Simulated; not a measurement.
Molecule: hydrogen fluoride with 4 H2O, sum formula H₉O₄F (charge 0, singlet). 
Coordinates optimised at B3LYP-D3(BJ)/def2-TZVP:
```
O
H 1 0.9619
H 1 0.9916 2 106.01
O 3 1.6929 1 174.09 2 -89.11
H 4 0.9620 3 117.14 1 -136.55
H 4 0.9877 5 106.26 3 -124.24
O 6 1.7185 4 174.97 5 104.96
H 7 0.9618 6 118.87 4 136.43
H 7 0.9794 8 106.13 6 126.38
F 9 1.7280 7 172.13 8 -103.51
H 10 0.9867 9 111.47 7 -40.36
O 11 1.4731 9 130.82 7 -10.27
H 12 0.9613 11 118.12 9 163.57
H 12 0.9963 13 108.08 11 130.31
```
Charge 0, spin multiplicity 1.

Quantity: atomisation energy (electronic, to ground-state atoms), in kJ/mol. Correlated levels leave the core frozen unless marked. Open shells are spin-unrestricted. Spin-orbit coupling is left out. Non-relativistic. The coupled-cluster limit lacks core correlation, which all-electron functionals hold. Basis-set limits of correlation are two-point, X^-3; Hartree-Fock from the larger set.

| level | program | atomisation energy (kJ/mol) |
|---|---|---|
| HF/6-31G* | unnamed code | 2942.7 |
| HF/cc-pVDZ | unnamed code | 3014.5 |
| HF/aug-cc-pVTZ | unnamed code | 3110.2 |
| HF/aug-cc-pVQZ | unnamed code | 3113.5 |

Question: What does CCSD(T)/CBS(cc-pVTZ,cc-pVQZ) give?

Answer: 4656.1 kJ/mol
